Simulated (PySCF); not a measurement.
Al(GeH3)(H)2 (AlGeH₅), SMILES [AlH2][GeH3]. Atoms are numbered in the order given.

```xyz
7

Al    -1.6874    -0.0992    -0.3988
Ge     0.7195     0.0397     0.1692
H      1.5412    -1.1764    -0.2986
H      1.3688     1.2885    -0.4639
H      0.9358     0.1714     1.6911
H     -2.6725     1.0457     0.0912
H     -2.2628    -1.3102    -1.2488
```

Coordinates come from a PBE0-D3(BJ)/def2-TZVP optimisation.

The numbers are results of PySCF with r2SCAN/def2-TZVPD, not measurements.

Mulliken values depend strongly on the basis, most of all with diffuse functions as here. ESP charges are fitted to the potential on shells at 1.4 to 2.0 van der Waals radii. Atomic charges (e):

```tsv
atom	ESP fit	IAO	meta-Löwdin	Mulliken
Al1	0.80	0.58	0.42	0.57
Ge2	-0.26	0.00	-0.04	-0.30
H3	0.00	-0.06	-0.04	0.02
H4	0.01	-0.06	-0.03	0.02
H5	0.01	-0.06	-0.03	0.02
H6	-0.28	-0.20	-0.14	-0.16
H7	-0.28	-0.20	-0.14	-0.17
```
